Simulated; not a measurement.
U II, configuration [Rn] 5f4 7s1 (not the ground configuration).

Method: scalar-relativistic Kohn-Sham, PBEsol, spin-polarised, spherical densities, finite nucleus; open shells are filled with parallel spins first (spin-orbit coupling, left out, can overturn this in heavy ions); Fermi nuclear charge, rms radius 5.8571 fm; computed with a radial shooting solver on a logarithmic mesh with Libxc functionals.

Energy parts (hartree):
part                       energy
total                 -27954.4449
kinetic                32824.8749
electron-nucleus      -70717.9062
Hartree                10403.6133
exchange-correlation    -465.0269

Orbitals (lengths in bohr, moments of r in powers of bohr):
\begin{tabular}{lrrrr}
orbital & occ. & eigenvalue (hartree) & <r> & <1/r> \\ \hline
1s up & 1 & -4258.672 & 0.01366 & 122.5 \\
1s down & 1 & -4258.672 & 0.01366 & 122.5 \\
2s up & 1 & -796.4441 & 0.05735 & 28.88 \\
2s down & 1 & -796.4437 & 0.05735 & 28.88 \\
2p up & 3 & -662.3215 & 0.05341 & 24.15 \\
2p down & 3 & -662.3211 & 0.05341 & 24.15 \\
3s up & 1 & -201.1427 & 0.1479 & 10.65 \\
3s down & 1 & -201.1314 & 0.1479 & 10.65 \\
3p up & 3 & -163.8855 & 0.1521 & 9.317 \\
3p down & 3 & -163.8738 & 0.1521 & 9.318 \\
3d up & 5 & -131.4138 & 0.1384 & 8.646 \\
3d down & 5 & -131.4046 & 0.1384 & 8.647 \\
4s up & 1 & -51.28302 & 0.3204 & 4.649 \\
4s down & 1 & -51.27507 & 0.3204 & 4.649 \\
4p up & 3 & -39.10311 & 0.3450 & 4.092 \\
4p down & 3 & -39.09620 & 0.3450 & 4.092 \\
4d up & 5 & -26.80256 & 0.3581 & 3.696 \\
4d down & 5 & -26.79505 & 0.3581 & 3.696 \\
4f up & 7 & -13.76154 & 0.3547 & 3.352 \\
4f down & 7 & -13.75017 & 0.3546 & 3.353 \\
5s up & 1 & -11.45767 & 0.6680 & 2.094 \\
5s down & 1 & -11.41921 & 0.6669 & 2.098 \\
5p up & 3 & -7.69741 & 0.7527 & 1.805 \\
5p down & 3 & -7.64572 & 0.7510 & 1.810 \\
5d up & 5 & -3.73593 & 0.8871 & 1.491 \\
5d down & 5 & -3.66883 & 0.8845 & 1.497 \\
5f up & 4 & -0.27006 & 1.576 & 0.8724 \\
5f down & 0 & -0.19519 & 1.617 & 0.8601 \\
6s up & 1 & -1.90916 & 1.484 & 0.8869 \\
6s down & 1 & -1.83035 & 1.489 & 0.8827 \\
6p up & 3 & -1.02563 & 1.844 & 0.6994 \\
6p down & 3 & -0.95787 & 1.855 & 0.6939 \\
7s up & 1 & -0.33680 & 3.807 & 0.3283 \\
7s down & 0 & -0.28478 & 3.853 & 0.3244 \\
\end{tabular}

The highest occupied level is 5f up at -7.349 eV. The configuration is held as typed, so some empty levels lie below it. The density falls to 0.001 e/bohr^3 at r = 4.64 bohr.

The run behind this took 0.37 s on one thread (processor not recorded).
